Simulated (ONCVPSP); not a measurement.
## Building the ONCV potential for lead (Pb) (LDA (Perdew-Zunger), scalar-relativistic).

| Item | Value |
| --- | --- |
| Element | Pb (Z = 82) |
| Generator | ONCVPSP 4.0.1 |
| Type | optimised norm-conserving Vanderbilt (ONCV) |
| Functional | LDA (Perdew-Zunger) |
| Relativity | scalar-relativistic |
| Frozen core | [Xe] 4f14 5d10 |
| Valence charge | 4 |
| Reference configuration | 6s2 6p2 |
| Partial waves | 6s: rc 2.15 bohr, ncon 4, nbas 7, qcut 3.6 1/bohr, 1 projector; 6p: rc 1.90 bohr, ncon 3, nbas 7, qcut 3.5 1/bohr, local |
| Local potential | the p channel |
| Core correction | Teter function, fcfact 3, rcfact 1.25 |

All-electron outer shells of the reference configuration (LDA (Perdew-Zunger), scalar-relativistic, ld1.x):

```json
{"shell": "5p", "level (eV)": "-85.96", "outermost node (bohr)": "0.49", "outermost maximum (bohr)": "0.88"}
{"shell": "5d", "level (eV)": "-21.29", "outermost node (bohr)": "0.52", "outermost maximum (bohr)": "1.07"}
{"shell": "6s", "level (eV)": "-12.32", "outermost node (bohr)": "1.01", "outermost maximum (bohr)": "1.95"}
{"shell": "6p", "level (eV)": "-3.71", "outermost node (bohr)": "1.18", "outermost maximum (bohr)": "2.63"}
```

Problem. Is a potential produced?

Solution. No. ONCVPSP 4.0.1 stopped with "ERROR pspot: first pseudo wave function has node, program will stop": the optimised pseudo-wave of the first projector has a node, so the radial equation cannot be inverted for a potential. It happened in the s channel.

The ONCVPSP run behind this lasted 0.2 s of wall time on one thread (processor not recorded).
